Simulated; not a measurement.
Values are calculated unless marked as measured or tabulated.
Species: Cf11+. Configuration: [Hg] 5f5 6p2. Level of theory: non-relativistic Kohn-Sham, LDA (Slater exchange, Perdew-Wang correlation), spin-unpolarised, spherical densities, point nucleus; relativity is left out, which matters for an element this heavy (a radial shooting solver on a logarithmic mesh with Libxc functionals).

Normalised radial functions P(r) = r R(r), r in bohr:

r,4f
0.0006843,0.0000
0.0009127,0.0000
0.001217,0.0000
0.001611,0.0000
0.002148,0.0000
0.002865,0.0000
0.003821,0.0000
0.005097,0.0000
0.006798,0.0001
0.009067,0.0003
0.01209,0.0009
0.016,0.0025
0.02134,0.0071
0.02846,0.0192
0.03796,0.0492
0.05063,0.1182
0.06753,0.2626
0.09007,0.5276
0.1201,0.9366
0.159,1.4161
0.212,1.8110
0.2828,1.8675
0.3771,1.4969
0.503,0.8891
0.6709,0.3660
0.8948,0.0958
1.193,0.0142
1.579,0.0011
2.106,0.0000
2.809,0.0000
3.747,0.0000

4f: eigenvalue -748.21 eV, 0 radial nodes, <r> = 0.311 bohr, 90 % of the charge inside 0.475 bohr.

Run time: the run behind this took 0.14 s of wall time on one thread (processor not recorded).
